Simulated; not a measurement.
Spin states of FeH2, started bent 150. Each multiplicity (1, 3, 5, 7) was relaxed separately from this start (or a copy with other small noise):

```xyz
3

Fe    -0.0193    -0.0205    -0.2847
H      1.6147    -0.0139     0.1500
H     -1.5954     0.0343     0.1347
```

Charge 0. Energies are electronic, without zero-point terms. Only these multiplicities were tried. The multiplicity alone is fixed; the spatial state is the one that the search reached.

Which multiplicity is lowest with CAM-B3LYP/def2-TZVP (unrestricted), and by how much?

Quintet < triplet < broken-symmetry M_S = 0 state < septet. The quintet lies lowest; the triplet follows 23.7 kcal/mol above it.

| state | ΔE (kcal/mol) | <S²> | point group | bonding | Hessian |
|---|---|---|---|---|---|
| broken-symmetry M_S = 0 state | 36.5 | 1.28 | C2v | same bonds, bent, 109° | minimum |
| triplet | 23.7 | 2.12 | C2v | same bonds, bent, 99° | minimum |
| quintet | 0.0 | 6.01 | D∞h | same bonds, linear | minimum |
| septet | 66.0 | 12.01 | C2v | same bonds, bent, 78° | minimum |

- broken-symmetry M_S = 0 state: distances Fe1–H2 1.531 Å, Fe1–H3 1.531 Å; angles at Fe1 109°.
- triplet: distances Fe1–H2 1.521 Å, Fe1–H3 1.521 Å; angles at Fe1 99°.
- quintet: distances Fe1–H2 1.648 Å, Fe1–H3 1.648 Å; angles at Fe1 180°.
- septet: distances Fe1–H2 1.690 Å, Fe1–H3 1.690 Å; angles at Fe1 78°.

broken-symmetry M_S = 0 state: With <S²> = 1.28, this M_S = 0 solution mixes singlet and higher spin states and is not a pure singlet.
triplet: <S²> is 2.12 against 2.00 for a pure state.
